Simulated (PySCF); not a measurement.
Here is a job for PySCF.
```python
from pyscf import gto, scf, dft

mol = gto.Mole()
mol.atom = '''
    C    -1.87761304   -0.02967552    0.29886607
    C    -0.54527468   -0.43039412   -0.28775865
    N     0.53940486    0.31372074    0.19558742
    C     1.87421445    0.14178183   -0.20822487
    H    -2.11070859    1.01066545    0.07631984
    H    -2.66859392   -0.64768885   -0.11588086
    H    -1.88719452   -0.15115959    1.38109159
    H    -0.35656097   -1.50775647   -0.11393147
    H    -0.57203590   -0.36416711   -1.39247380
    H     0.34705931    1.03011919    0.88915306
    H     2.28186136    1.07888124   -0.61359215
    H     1.96655349   -0.64844603   -0.95182811
    H     2.51582523   -0.08676611    0.65473459
'''
mol.basis = 'sto-3g'
mol.charge = 1
mol.spin = 1
mol.verbose = 3
mol.build()

mf = dft.UKS(mol)
mf.xc = 'wb97x'
mf.kernel()
```

What does this run give for the total energy, nuclear repulsion energy, Mulliken (on the basis functions themselves) charges in atom order, HOMO energy, number of basis functions?


```
Quantity                                                                                                                                                                                  Value
------------------------------------------------------------------  ---------------------------------------------------------------------------------------------------------------------------
total energy                                                                                                                                                                     -344.150734 Ry
nuclear repulsion energy                                                                                                                                                            134.1524 Eh
Mulliken (on the basis functions themselves) charges in atom order  C1 -0.24, C2 -0.05, N3 -0.08, C4 -0.15, H5 0.11, H6 0.13, H7 0.11, H8 0.17, H9 0.17, H10 0.32, H11 0.18, H12 0.16, H13 0.18
HOMO energy                                                                                                                                                                           -16.33 eV
number of basis functions                                                                                                                                                                    29
```

These values belong to the state on which the SCF converged, which isn't shown to be the lowest.
